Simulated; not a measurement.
Results of a calculation; reference values are marked as such.
Species: the neptunium ion Np36+. Configuration: [Kr] 4d10 4f11.

Code: a radial shooting solver on a logarithmic mesh with Libxc functionals. Model: non-relativistic Kohn-Sham, LB94 model potential, spin-polarised, spherical densities, point nucleus; open shells are filled with parallel spins first (spin-orbit coupling, left out, can overturn this in heavy ions); relativity is left out, which matters for an element this heavy.

Energy parts (hartree):
part                   energy
kinetic            25698.1613
electron-nucleus  -58285.7377
Hartree             7305.8039
(The LB94 potential has no energy functional, so no total or exchange-correlation energy is given.)

Orbitals (lengths in bohr, moments of r in powers of bohr; <r^-3> diverges for s and p1/2; r(max) is where P^2 peaks):
orbital	occ.	eigenvalue (hartree)	r(max)	<r^-3>	<r^2>	<r^4>
1s down	1	-3829.943	0.01080	-	0.0003525	3.127e-07
1s up	1	-3829.943	0.01080	-	0.0003525	3.127e-07
2s down	1	-703.5611	0.05835	-	0.005403	0.00004872
2s up	1	-703.5535	0.05835	-	0.005403	0.00004872
2p down	3	-682.8042	0.04514	29250	0.003963	0.00003013
2p up	3	-682.7987	0.04514	29250	0.003963	0.00003013
3s up	1	-210.9723	0.1574	-	0.03229	0.001538
3s down	1	-210.9148	0.1574	-	0.03226	0.001535
3p up	3	-200.7585	0.1474	6676	0.02941	0.001329
3p down	3	-200.7122	0.1474	6682	0.02938	0.001327
3d up	5	-181.6542	0.1147	1217	0.02219	0.0008431
3d down	5	-181.6327	0.1147	1218	0.02217	0.0008412
4s up	1	-83.87465	0.3389	-	0.1388	0.02689
4s down	1	-83.69648	0.3390	-	0.1390	0.02697
4p up	3	-79.10922	0.3348	1832	0.1379	0.02704
4p down	3	-78.92927	0.3349	1827	0.1381	0.02713
4d up	5	-70.26473	0.3203	313.5	0.1333	0.02645
4d down	5	-70.08065	0.3205	312.7	0.1336	0.02655
4f up	7	-58.20061	0.2659	84.49	0.1167	0.02241
4f down	4	-58.02150	0.2656	84.56	0.1169	0.02251

The highest occupied level is 4f down at -1578.8 eV. Summed over all electrons, <r^2> = 4.223 bohr^2, which gives a Langevin (diamagnetic) susceptibility term of -3.34 x 10^-6 cm^3/mol. Spin moment in Bohr magnetons: 3. For comparison, the ionisation energy in NIST's Atomic Spectra Database is 1510 eV (theoretical). In exact Kohn-Sham theory the highest level is minus the ionisation energy; the functional's error, spin-orbit coupling or QED terms that a run lacks, the filling of open shells and the uncertainty of a tabulated value can all part the two.

Cost: the calculation behind this took 0.34 s on one thread (processor not recorded).
